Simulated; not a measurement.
The numbers below are computed, except where a source is named.
In XXII, configuration [Ar] 3d10.

Level of theory: scalar-relativistic Kohn-Sham, AM05, spin-polarised, spherical densities, point nucleus (a radial shooting solver on a logarithmic mesh with Libxc functionals).

Energy parts (eV):
| part | energy |
|---|---|
| total | -154728.194 |
| kinetic | 161432.688 |
| electron-nucleus | -355938.446 |
| Hartree | 43437.008 |
| exchange-correlation | -3659.444 |

Orbitals (lengths in bohr, moments of r in powers of bohr; <r^-3> diverges for s and p1/2):
orbital	occ.	eigenvalue (eV)	<r^2>	<r^-3>
1s	2	-28348.21	0.001196	-
2s	2	-4760.861	0.01944	-
2p	6	-4339.447	0.01531	4384
3s	2	-1364.361	0.1348	-
3p	6	-1225.790	0.1342	833.7
3d	10	-1013.324	0.1164	116.3

The highest occupied level is 3d at -1013.3 eV. The density falls to 0.001 e/bohr^3 at r = 1.09 bohr. Summed over all electrons, <r^2> = 2.372 bohr^2, which gives a Langevin (diamagnetic) susceptibility term of -1.88 x 10^-6 cm^3/mol.

The run behind this needed 0.15 s on one thread (processor not recorded).
